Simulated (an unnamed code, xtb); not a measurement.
## Two isomers of C7H8OSi

Structure a: `c1ccc2c(c1)CO[SiH2]2`, a singlet. Structure b: `C1=C[C@H]2C=C[Si@H](C=C2)O1`, a singlet. Both are isolated molecules in the gas phase, relaxed with PBE0-D3(BJ)/def2-SVP.

Runs give these differences E(b) − E(a): GFN2-xTB +2.141 eV; HF/STO-3G +1.864 eV (at GFN2-xTB geometries); r2SCAN-D4/def2-SVP +1.737 eV (at GFN2-xTB geometries).

Task: Estimate E(b) − E(a) at the level CCSD(T)/def2-SVP + ΔMP2/def2-TZVPP.

Result: Calculated at CCSD(T)/def2-SVP + ΔMP2/def2-TZVPP: E(b) − E(a) = +1.454 eV, so structure a lies lower.

The same difference at several levels:

| level | geometry | E(b) − E(a) (eV) | departure from the last row (eV) | job, with rough time for the two |
| --- | --- | --- | --- | --- |
| GFN2-xTB | GFN2-xTB | +2.141 | +0.687 | optimisation |
| HF/STO-3G | GFN2-xTB | +1.864 | +0.411 | single point, 0.5 s |
| r2SCAN-D4/def2-SVP | GFN2-xTB | +1.737 | +0.283 | single point, 2.4 s |
| PBE0-D3(BJ)/def2-SVP | PBE0-D3(BJ)/def2-SVP | +1.650 | +0.196 | optimisation, 28 s |
| HF/def2-SVP | PBE0-D3(BJ)/def2-SVP | +1.833 | +0.379 | part of the CCSD(T) run |
| MP2/def2-SVP | PBE0-D3(BJ)/def2-SVP | +1.679 | +0.225 | part of the CCSD(T) run |
| CCSD(T)/def2-SVP | PBE0-D3(BJ)/def2-SVP | +1.477 | +0.024 | single point |
| CCSD(T)/def2-SVP + ΔMP2/def2-TZVPP | PBE0-D3(BJ)/def2-SVP | +1.454 |  | single point, 48 s |

As drawn, b has 3 C=C, 2 C–C, 1 C–Si, 1 C–H in place of 6 C∷C, 1 Si–H (∷ is an aromatic bond). Structure a has a 5-membered ring and a 6-membered ring (with an aromatic ring), b a 6-membered ring and 2 7-membered rings.

None of the levels shown reverses the order. The largest departure from CCSD(T)/def2-SVP + ΔMP2/def2-TZVPP is that of GFN2-xTB, 0.687 eV. The last row adds to CCSD(T) the change of the MP2 difference between the two basis sets, here −0.024 eV.

With thermal terms from frequencies at re-optimised GFN2-xTB minima (ideal gas, soft modes damped towards free rotors, one conformer each, 298.15 K, 1 atm): on the last row, ΔE + ΔZPE = +1.497, ΔH = +1.496, ΔG = +1.516 eV.

The correlated steps freeze 13 core orbitals. Mirror images aren't counted in ΔG. Codes used: unnamed code, xtb 6.7.1; the last row on 8 threads of Intel(R) Xeon(R) Platinum 8488C (Sapphire Rapids) on a shared host.
